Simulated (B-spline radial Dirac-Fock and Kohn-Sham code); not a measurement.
# Ionisation of each subshell: Po⁵⁷⁺

System: polonium as Po⁵⁷⁺, configuration [Ar] 3d9; nuclear rms radius 5.5628 fm (A = 209).

Model: Dirac-Fock (average of configuration) total-energy differences with a finite nucleus, the Breit interaction including its frequency dependence, and self-energy and vacuum-polarisation corrections. Program: a B-spline atomic structure program. No correlation. Energies are counted from the vacuum level.

All terms are in eV, carry their sign (relaxation lowers the binding energy) and add up to the binding energy; ⟨r⟩ is the mean radius of the orbital in the initial state.

```
subshell  −ε (Koopmans)  relaxation    Breit  self-energy  vacuum polarisation  binding energy  ⟨r⟩ (bohr)
       K        97247.9      -52.85  -349.21      -238.73                52.61         96659.8       0.016
      L1        20491.9      -18.37   -42.46       -37.18                 7.77         20401.7       0.064
      L2        19820.5      -22.65   -69.49        -1.98                 0.65         19727.0       0.053
      L3        17343.8      -18.90   -39.81        -3.38                -0.22         17281.5       0.062
      M1         7405.3       -2.75    -9.50        -9.24                 1.89          7385.8       0.164
      M2         7113.2       -3.41   -15.38        -0.82                 0.19          7093.8       0.154
      M3         6516.8       -2.64    -8.59        -1.04                -0.05          6504.5       0.169
    M4,5         5997.3       -3.72    -5.97         0.25                -0.06          5987.8       0.151
```

For the deepest level, K (1s), the Breit terms make up -0.361 % of the binding energy, QED -0.193 % and orbital relaxation -0.055 %.

Going to the tabulated ground configuration of the next ion removes an electron from M4,5 (3d), computed at 5987.8 eV. NIST lists 5930 ± 6 eV as the ionisation energy of this species (theoretical), -57.84 eV from the computed value. Where a p, d or f shell is open in either ion the computed value averages over both j values and all terms, while the table refers to the lowest levels; that difference holds spin-orbit splitting (largest in heavy or highly charged ions), term energies where several electrons share open shells, and correlation, and it can reach 10 % or more.
